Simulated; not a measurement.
Bk56+, 41 electrons, occupied as [Kr] 4d5.

All-electron calculation, scalar-relativistic Kohn-Sham, LDA (Slater exchange, VWN5 correlation), spin-polarised, spherical densities, finite nucleus; open shells are filled with parallel spins first (spin-orbit coupling, left out, can overturn this in heavy ions); Fermi nuclear charge, rms radius 5.82 fm (estimated from 0.836 A^(1/3) + 0.57 fm). Program: a radial shooting solver on a logarithmic mesh with Libxc functionals.

Energy parts (hartree):
| part | energy |
|---|---|
| total | -29633.7497 |
| kinetic | 36090.7346 |
| electron-nucleus | -70978.8285 |
| Hartree | 5632.0094 |
| exchange-correlation | -377.6653 |

Orbitals (lengths in bohr, moments of r in powers of bohr; r(max) is where P^2 peaks):
| orbital | occ. | eigenvalue (hartree) | r(max) |
|---|---|---|---|
| 1s up | 1 | -4961.925 | 0.007367 |
| 1s down | 1 | -4961.911 | 0.007367 |
| 2s up | 1 | -1038.029 | 0.04447 |
| 2s down | 1 | -1037.740 | 0.04446 |
| 2p up | 3 | -867.0116 | 0.03857 |
| 2p down | 3 | -866.7526 | 0.03857 |
| 3s up | 1 | -346.7143 | 0.1257 |
| 3s down | 1 | -346.5143 | 0.1257 |
| 3p up | 3 | -299.4481 | 0.1295 |
| 3p down | 3 | -299.2318 | 0.1295 |
| 3d up | 5 | -262.6417 | 0.1058 |
| 3d down | 5 | -262.3685 | 0.1059 |
| 4s up | 1 | -159.6501 | 0.2683 |
| 4s down | 1 | -158.9835 | 0.2682 |
| 4p up | 3 | -142.4810 | 0.2844 |
| 4p down | 3 | -141.8269 | 0.2843 |
| 4d up | 5 | -127.8936 | 0.2796 |
| 4d down | 0 | -127.2349 | 0.2795 |

The highest occupied level is 4d up at -3480.2 eV. For comparison, the ionisation energy in NIST's Atomic Spectra Database is 3469 eV (theoretical). In exact Kohn-Sham theory the highest level is minus the ionisation energy, but local and semilocal functionals leave it too shallow, through self-interaction and a potential that decays too fast; potentials with the right tail come closer. The spin density at the nucleus is -260.6 e/bohr^3 (1s -42.4, 2s -190.7, 3s -41.9, 4s 14.3). The density falls to 0.001 e/bohr^3 at r = 0.80 bohr. The electron density at the nucleus is 1.049e+07 e/bohr^3 (large components only).

Run time: the run behind this took 0.18 s of wall time on one thread (processor not recorded).
